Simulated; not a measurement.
A set of 12 reactions (hydrogenolysis), with CCSD(T)/CBS values in kJ/mol:

```tsv
reaction	ΔE
`N=C(S)CO` + H₂ → `N=CS` + CH₃OH	-26.2
`OC(F)(Br)[TeH]` + H₂ → `OC(F)[TeH]` + HBr	-86.6
`C[Si]1(Cl)[SiH2][SiH2]1` + H₂ → `Cl[SiH]1[SiH2][SiH2]1` + CH₄	-18.6
`C[O][Ga]([CH3])[Cl]` + H₂ → `[CH3][GaH][Cl]` + CH₃OH	41.8
`[CH3][In]([Cl])[Br]` + H₂ → `[CH3][InH][Cl]` + HBr	124.0
`CC(F)(F)Cl` + H₂ → `FC(F)Cl` + CH₄	-37.3
`C[SiH2][Ga]([F])[Cl]` + H₂ → `C[SiH2][GaH][Cl]` + H–F	78.9
`C[O][GeH2][SH]` + H₂ → `[SH][GeH3]` + CH₃OH	19.0
`[SiH3]C=C([SiH3])[SiH3]` + H₂ → `C=C([SiH3])[SiH3]` + SiH₄	-32.4
`[NH2][GeH]([F])[Cl]` + H₂ → `[F][GeH2][Cl]` + NH₃	6.3
`C[CH](C)[Al]([OH])[N](C)C` + H₂ → `C[CH](C)[AlH][OH]` + `CNC`	68.4
`C=C=C(F)BC` + H₂ → `C=C=CF` + `BC`	28.9
```

Gas-phase electronic energies from the program, PBE0-D4/def2-TZVP geometries. CCSD(T)/CBS is the MP2 limit (def2-TZVPP, def2-QZVPP) plus CCSD(T) − MP2 in def2-TZVPP, frozen cores. This one scheme is used for every species. Functionals use def2-TZVPP. B3LYP here is the variant with VWN-RPA as its local correlation; programs differ in this. Elements past krypton have def2 core potentials. For Br, Ga, Ge, In, Te outer-core shells are correlated without core-valence functions, which leaves a few kJ/mol of doubt a bond. Scalar relativity is left out up to krypton. One conformer a species, not always the lowest.

Give the mean, mean absolute and largest difference (level minus CCSD(T)/CBS, kJ/mol) for: r2SCAN-D4, PBE0-D4, B3LYP-D4, ωB97M-V, PBE, B3LYP, HF/def2-TZVPP, SCS-MP2/def2-TZVPP, CCSD/def2-TZVPP, HF/def2-QZVPP, MP2/def2-QZVPP, SCS-MP2/def2-QZVPP, HF/CBS(def2), MP2/CBS(def2). (An estimate is asked.)

The program gave:
| level | mean | mean absolute | largest |
| --- | --- | --- | --- |
| r2SCAN-D4 | 3.4 | 3.7 | 12.2 |
| PBE0-D4 | -3.3 | 4.1 | -9.7 |
| B3LYP-D4 | -0.9 | 2.8 | 7.7 |
| ωB97M-V | -1.8 | 2.7 | -7.8 |
| PBE | -5.0 | 6.6 | -15.0 |
| B3LYP | -11.1 | 12.1 | -18.7 |
| HF/def2-TZVPP | -22.5 | 22.5 | -37.7 |
| SCS-MP2/def2-TZVPP | -0.3 | 3.5 | 7.5 |
| CCSD/def2-TZVPP | -7.0 | 7.0 | -13.0 |
| HF/def2-QZVPP | -22.6 | 22.7 | -37.7 |
| MP2/def2-QZVPP | 6.2 | 6.2 | 8.1 |
| SCS-MP2/def2-QZVPP | 0.4 | 2.5 | 6.8 |
| HF/CBS(def2) | -22.6 | 22.7 | -37.6 |
| MP2/CBS(def2) | 7.0 | 7.0 | 10.8 |

The largest T1 diagnostic in the set is 0.014, for `N=CS` (customary mark 0.02).

CCSD(T)/CBS is a level of theory with its own doubt, and the functionals carry their triple-zeta basis error, so these figures describe this set and don't rank the functionals.

Wall times of runs on species here (2 to 22 atoms): PBE0-D4/def2-TZVPP single point (33 runs), 0.05 to 13 s each on 2 to 4 threads, plus one NVIDIA H100 GPU for 2 of the runs; B97M-V/def2-TZVPP single point (26 runs), 0.15 to 31 s each on 2 to 4 threads, plus one NVIDIA H100 GPU for one of the runs; MP2/def2-QZVPP single point (24 runs), 3.1 to 43 s each on 2 to 4 threads, plus one NVIDIA H100 GPU for 4 of the runs; PBE0-D4/def2-TZVP vibrational analysis (25 runs), 0.15 s to 4.4 min each on 2 to 4 threads, plus one NVIDIA H100 GPU for one of the runs. They ran on various AMD EPYC, Arm Neoverse and Intel Xeon processors (where recorded). Some hosts and some GPUs were shared, and the program was a development build.
